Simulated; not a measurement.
The protactinium ion Pa11+, 80 electrons, occupied as [Xe] 4f14 5d10 6s1 6p1 (not the ground configuration).

Calculated with a radial shooting solver on a logarithmic mesh with Libxc functionals: scalar-relativistic Kohn-Sham, PBE, spin-polarised, spherical densities, finite nucleus; open shells are filled with parallel spins first (spin-orbit coupling, left out, can overturn this in heavy ions); Fermi nuclear charge, rms radius 5.6995 fm.

Energy parts (hartree):
total: -27161.1136
kinetic: 31765.1025
electron-nucleus: -68123.6962
Hartree: 9654.4084
exchange-correlation: -456.9283

Orbitals (lengths in bohr, moments of r in powers of bohr; <r^-3> diverges for s and p1/2; r(max) is where P^2 peaks; r(90%) holds 90 % of the orbital's charge):
1s up: occ. 1; eigenvalue (hartree) -4154.547; r(90%) 0.0257; r(max) 0.008291
1s down: occ. 1; eigenvalue (hartree) -4154.542; r(90%) 0.0257; r(max) 0.008291
2s up: occ. 1; eigenvalue (hartree) -778.4681; r(90%) 0.0910; r(max) 0.04913
2s down: occ. 1; eigenvalue (hartree) -778.4652; r(90%) 0.0910; r(max) 0.04913
2p up: occ. 3; eigenvalue (hartree) -650.5803; r(90%) 0.0885; <r^-3> 45340; r(max) 0.04184
2p down: occ. 3; eigenvalue (hartree) -650.5768; r(90%) 0.0885; <r^-3> 45340; r(max) 0.04184
3s up: occ. 1; eigenvalue (hartree) -200.2325; r(90%) 0.221; r(max) 0.1390
3s down: occ. 1; eigenvalue (hartree) -200.2291; r(90%) 0.221; r(max) 0.1390
3p up: occ. 3; eigenvalue (hartree) -164.6051; r(90%) 0.231; <r^-3> 10950; r(max) 0.1414
3p down: occ. 3; eigenvalue (hartree) -164.6016; r(90%) 0.231; <r^-3> 10950; r(max) 0.1414
3d up: occ. 5; eigenvalue (hartree) -133.0620; r(90%) 0.217; <r^-3> 1229; r(max) 0.1155
3d down: occ. 5; eigenvalue (hartree) -133.0586; r(90%) 0.217; <r^-3> 1229; r(max) 0.1155
4s up: occ. 1; eigenvalue (hartree) -55.01726; r(90%) 0.466; r(max) 0.3096
4s down: occ. 1; eigenvalue (hartree) -55.01185; r(90%) 0.466; r(max) 0.3096
4p up: occ. 3; eigenvalue (hartree) -43.36014; r(90%) 0.506; <r^-3> 2864; r(max) 0.3303
4p down: occ. 3; eigenvalue (hartree) -43.35425; r(90%) 0.506; <r^-3> 2864; r(max) 0.3303
4d up: occ. 5; eigenvalue (hartree) -31.41552; r(90%) 0.538; <r^-3> 292.4; r(max) 0.3335
4d down: occ. 5; eigenvalue (hartree) -31.40895; r(90%) 0.538; <r^-3> 292.5; r(max) 0.3335
4f up: occ. 7; eigenvalue (hartree) -18.69533; r(90%) 0.561; <r^-3> 64.97; r(max) 0.2905
4f down: occ. 7; eigenvalue (hartree) -18.68852; r(90%) 0.561; <r^-3> 64.99; r(max) 0.2905
5s up: occ. 1; eigenvalue (hartree) -16.57804; r(90%) 0.957; r(max) 0.6450
5s down: occ. 1; eigenvalue (hartree) -16.56339; r(90%) 0.956; r(max) 0.6451
5p up: occ. 3; eigenvalue (hartree) -12.96232; r(90%) 1.08; <r^-3> 679.7; r(max) 0.7150
5p down: occ. 3; eigenvalue (hartree) -12.94393; r(90%) 1.08; <r^-3> 681.4; r(max) 0.7150
5d up: occ. 5; eigenvalue (hartree) -9.06478; r(90%) 1.27; <r^-3> 58.21; r(max) 0.8064
5d down: occ. 5; eigenvalue (hartree) -9.03279; r(90%) 1.26; <r^-3> 58.78; r(max) 0.8052
6s up: occ. 1; eigenvalue (hartree) -6.80628; r(90%) 1.87; r(max) 1.306
6s down: occ. 0; eigenvalue (hartree) -6.70723; r(90%) 1.87; r(max) 1.302
6p up: occ. 1; eigenvalue (hartree) -5.65887; r(90%) 2.12; <r^-3> 182.5; r(max) 1.479
6p down: occ. 0; eigenvalue (hartree) -5.55606; r(90%) 2.12; <r^-3> 182.2; r(max) 1.479

The highest occupied level is 6p up at -153.99 eV. The configuration is held as typed, so some empty levels lie below it. The electron density at the nucleus is 6.297e+06 e/bohr^3 (large components only).

Cost: the calculation behind this took 0.28 s of wall time on one thread (processor not recorded).
